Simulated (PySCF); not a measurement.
# Electron correlation in At (astatine, neutral)

[Xe] 4f14 5d10 6s1 6p5 6d1, one real determinant (an excited configuration). Computed with PySCF 2.14 in aug-cc-pwCVDZ-PP with ECP60MDF (6s5p4d1f, 48 functions), with scalar relativity through the core potential. Frozen: 5s2 5p6 5d10; 7 electrons correlated.

MP2 pair energies summed by pair of shells (mhartree):

| pair | energy | share (%) |
| --- | --- | --- |
| 6p-6p | -76.92 | 83.9 |
| 6s-6p | -9.04 | 9.9 |
| 6p-6d | -5.17 | 5.6 |
| 6s-6d | -0.50 | 0.5 |

Total MP2 correlation energy: -91.63 mhartree.

Same-spin part -17.18 and opposite-spin part -74.45 mhartree; SCS-MP2 scales them by 1/3 and 6/5 to -95.06 mhartree.

The reference is one real determinant that mixes LS terms of this configuration.
